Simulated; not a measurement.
Compare A (`N[Si]1(O)CC1`) with its isomer B (`N/C([SiH3])=C\O`).

Program: an electronic-structure code. Geometries: PBE0-D4/def2-TZVP. ΔE: electronic, gas phase. CCSD(T)/CBS adds triple-zeta CCSD(T) − MP2 to the extrapolated MP2 energy (def2 sets, frozen cores). Functionals use def2-TZVPP. B3LYP here is the variant with VWN-RPA as its local correlation; programs differ in this. Each species was taken in one conformer, which may not be the lowest.

(1) Which isomer does CCSD(T)/CBS put lower? Give the gap. (Estimate.)

(2) Give E(B) − E(A) in kcal/mol with B3LYP-D4, CCSD/def2-TZVPP, PBE-D4, MP2/def2-TZVPP, B2PLYP, r2SCAN-D4, HF/def2-TZVPP. (Best estimate.)

Largest T1 diagnostic: 0.013.

## Answers

(1) The calculation gave: A, by 50.9 kcal/mol.

(2) The calculation gave: B3LYP-D4 46.3, CCSD/def2-TZVPP 50.5, PBE-D4 45.0, MP2/def2-TZVPP 53.6, B2PLYP 48.9, r2SCAN-D4 50.1, HF/def2-TZVPP 47.7. None reverses the order clearly.

In def2-TZVPP, CCSD(T) changes the Hartree–Fock value by +1.7 kcal/mol (the triples alone add −1.1 kcal/mol) and MP2 changes it by +5.9 kcal/mol. From PBE to PBE0 (25 % exact exchange), in def2-TZVPP and without D4, E(B) − E(A) moves by +3.7 kcal/mol.

Wall times of runs on species here (12 atoms): PBE-D4/def2-TZVPP single point (2 runs), 1.6 to 2.7 s each; CCSD(T)/def2-TZVPP single point (2 runs), 51 s to 3.2 min each. They ran on 4 threads of Arm Neoverse V1 (where recorded). Some hosts were shared, and the program was a development build.
